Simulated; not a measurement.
Reactions of `FB(S)S`.

Program: an electronic-structure code. Geometries: PBE0-D4/def2-TZVP. ΔE: electronic, gas phase. CCSD(T)/CBS adds triple-zeta CCSD(T) − MP2 to the extrapolated MP2 energy (def2 sets, frozen cores). This one scheme is used for every species. DFT in def2-TZVPP. B3LYP here is the variant with VWN-RPA as its local correlation; programs differ in this. For Br, Ga outer-core shells are correlated without core-valence functions, which leaves a few kJ/mol of doubt a bond. Scalar relativity is left out up to krypton. One conformer a species, not always the lowest. Close contacts that the SMILES don't draw, and that count in the energies: H···Al 2.01 Å in `[AlH2][SiH2][SiH2][SiH3]`.

```tsv
reaction	r2SCAN-D4 (kJ/mol)	HF/CBS(def2) (kJ/mol)	B3LYP-D4 (kJ/mol)	PBE0-D4 (kJ/mol)	CCSD(T)/CBS(def2) (kJ/mol)
`FB(S)S` + `[OH][GaH][OH]` → `OB(S)S` + `[OH][GaH][F]`	-15	-21	-16	-17	-14
`FB(S)S` + `CO[Si]Br` → `COB(F)S` + `S[Si]Br`	-25	-31	-23	-28	-25
`FB(S)S` + `NC1=CS1` → `SBS` + `NC1=C(F)S1`	210	240	215	224	237
`FB(S)S` + H–F → `FB(F)S` + H₂S	-80	-108	-82	-73	-75
`FB(S)S` + `[AlH2][SiH2][SiH2][SiH3]` → `FB(S)[SiH2][SiH3]` + `[AlH2][SiH2]S`	59	16	46	59	48
`FB(S)S` + `[NH2][Ga]([F])[O][SiH3]` → `FB(S)O[SiH3]` + `[NH2][Ga]([F])[SH]`	-89	-97	-91	-91	-88
`FB(S)S` + `C[SiH2]C(F)(F)F` → `C[SiH2]B(F)S` + `FC(F)(F)S`	118	124	119	114	119
`FB(S)S` + `OCC#CF` → `OCB(F)S` + `FC#CS`	88	92	86	88	89
`FB(S)S` + `COB(F)Cl` → `SB(S)Cl` + `COB(F)F`	-13	-17	-14	-15	-18
```

Largest T1 diagnostic: 0.021, for `NC1=C(F)S1`.

Wall-clock times of runs on species here (2 to 13 atoms): PBE0-D4/def2-TZVPP single point (28 runs), 0.15 to 5.5 s each; PBE0-D4/def2-TZVP vibrational analysis (25 runs), 1.2 s to 4 min each. They ran on 2 to 4 threads of various AMD EPYC and Arm Neoverse processors (where recorded). Some hosts were shared with other jobs. The program was a development build.
